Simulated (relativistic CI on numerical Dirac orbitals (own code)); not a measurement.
**Line list: Electric-dipole lines, Og48+**

Computed by Dirac-Coulomb-Breit CI, KLI orbitals optimised for each configuration, model QED, unscaled Slater integrals (own radial code, finite nucleus).

Configuration list (outside the closed core [Kr] 4d10 4f14): 5s2 5p6 5d2, 5s2 5p6 5d 5f, 5s2 5p5 5d3, 5s2 5p6 5d 5g, 5s2 5p6 5d 6s, 5s2 5p5 5d2 5f, 5s 5p6 5d3, 5s2 5p6 5f 6s, 5s2 5p5 5d2 5g, 5s2 5p6 5d 6p, 5s2 5p6 5f 5g, 5s 5p6 5d2 5f, 5s2 5p5 5d2 6s, 5s2 5p6 5d 6d, 5s 5p6 5d2 5g, 5s2 5p6 5d 6f, 5s2 5p5 5d2 6p, 5s2 5p6 5d 7s, 5s2 5p6 5d 6g, 5s2 5p6 5d 7p, 5s 5p6 5d 5f 6s, 5s2 5p6 5f2, 5s2 5p5 5f3, 5s2 5p6 5g2, 5s2 5p5 5f 5g2, 5s2 5p6 6s2, 5s2 5p5 5f 6s2, 5p6 5d4, 5p5 5d5, 5p5 5d4 5f, 5s2 5p6 5g 6s, 5s2 5p5 5f 5g 6s. Double excitations out of closed p, d and f shells are left out; levels of such configurations are missing from the list, as are those of other unlisted configurations, and high levels can miss mixing partners. These lack a partner that the ground configuration has and come out too high: 5s2 5p5 5d2 5g, 5s 5p6 5d2 5f, 5s2 5p5 5d2 6s, 5s 5p6 5d2 5g, 5s2 5p5 5d2 6p.

| λ vac (Å) | Lower | Upper | A (s⁻¹) | E lower (eV) | E upper (eV) |
| --- | --- | --- | --- | --- | --- |
| 20.900 | 5s2 5p6 5d2 3F_2 [1] | 5s2 5p5 5d2 6s 3G°_3 [336] | 8.35e+12 | 0.000 | 593.232 |
| 20.947 | 5s2 5p6 5d2 3F_2 [1] | 5s2 5p5 5d2 6s 3F°_2 [335] | 9.14e+12 | 0.000 | 591.902 |
| 21.806 | 5s2 5p6 5d2 3F_2 [1] | 5s2 5p5 5d3 3F°_2 [281] | 1.08e+13 | 0.000 | 568.573 |
| 39.211 | 5s2 5p6 5d2 3F_2 [1] | 5s2 5p6 5d 5f 3G°_3 [61] | 7.41e+12 | 0.000 | 316.197 |
| 39.903 | 5s2 5p6 5d2 3F_3 [3] | 5s2 5p6 5d 5f 3F°_3 [86] | 2.69e+12 | 55.456 | 366.171 |
| 39.951 | 5s2 5p6 5d2 3F_3 [3] | 5s2 5p6 5d 5f 3G°_4 [85] | 3.97e+12 | 55.456 | 365.798 |
| 40.122 | 5s2 5p6 5d2 3P_0 [2] | 5s2 5p6 5d 5f 3D°_1 [62] | 4.77e+12 | 8.429 | 317.445 |
| 40.161 | 5s2 5p5 5d3 3H°_6 [23] | 5s2 5p5 5d2 5f 3I_7 [233] | 3.93e+12 | 246.662 | 555.383 |
| 40.244 | 5s2 5p6 5d2 1G_4 [6] | 5s2 5p6 5d 5f 1H°_5 [90] | 5.32e+12 | 60.702 | 368.783 |
| 40.351 | 5s2 5p5 5d3 3F°_3 [13] | 5s2 5p5 5d2 5f 3G_4 [136] | 4.37e+12 | 193.473 | 500.735 |
| 40.373 | 5s2 5p6 5d2 3P_2 [4] | 5s2 5p6 5d 5f 3F°_3 [86] | 3.11e+12 | 59.077 | 366.171 |
| 40.578 | 5s2 5p5 5d3 3I°_7 [48] | 5s2 5p5 5d2 5f 3K_8 [377] | 4.97e+12 | 303.361 | 608.903 |
| 41.003 | 5s2 5p6 5d2 3F_2 [1] | 5s2 5p6 5d 5f 3F°_2 [44] | 3.45e+12 | 0.000 | 302.378 |
| 45.027 | 5s2 5p6 5d2 3F_4 [7] | 5s2 5p5 5d3 3F°_4 [97] | 4.38e+12 | 113.870 | 389.225 |
| 45.085 | 5s2 5p6 5d2 1D_2 [8] | 5s2 5p5 5d3 3D°_3 [100] | 3.57e+12 | 116.885 | 391.884 |
| 45.269 | 5s2 5p6 5d2 1G_4 [6] | 5s2 5p5 5d3 1F°_3 [77] | 2.79e+12 | 60.702 | 334.584 |
| 45.387 | 5s2 5p6 5d2 3F_4 [7] | 5s2 5p6 5d 5f 3G°_5 [96] | 3.72e+12 | 113.870 | 387.044 |
| 45.517 | 5s2 5p6 5d2 3F_4 [7] | 5s2 5p5 5d3 3D°_3 [95] | 2.61e+12 | 113.870 | 386.263 |
| 46.023 | 5s2 5p6 5d2 1G_4 [6] | 5s2 5p5 5d3 1G°_4 [74] | 2.71e+12 | 60.702 | 330.101 |
| 46.801 | 5s2 5p6 5d2 3F_3 [3] | 5s2 5p5 5d3 3G°_4 [65] | 1.32e+12 | 55.456 | 320.374 |

Terms are leading LS components. Brackets give the number of a level in order of energy, since labels repeat. The list gives strong lines, with weight on those to low levels, without lines whose two gauges differ by over a factor of 2.5, among the lowest 400 of 6094 levels, so that lines to higher ones, which can be the strongest, are missing. Levels whose partners in the same complex of configurations lie outside the list can be far off, and so can their lines. Rates are taken at the computed energies, electric ones in the length gauge.

At this charge energies of transitions that change n are usually good to better than 1 %, and those within a shell (Δn = 0) to a few per cent.

LS names give the leading component of a level, which can be under half, so a name can repeat, a term be missing and a line seem to break the LS rules.

Time and hardware: the run behind this took 12 s of wall time on one thread of Intel Xeon Platinum 8488C (Sapphire Rapids). The host was shared with other jobs, which can slow a run.
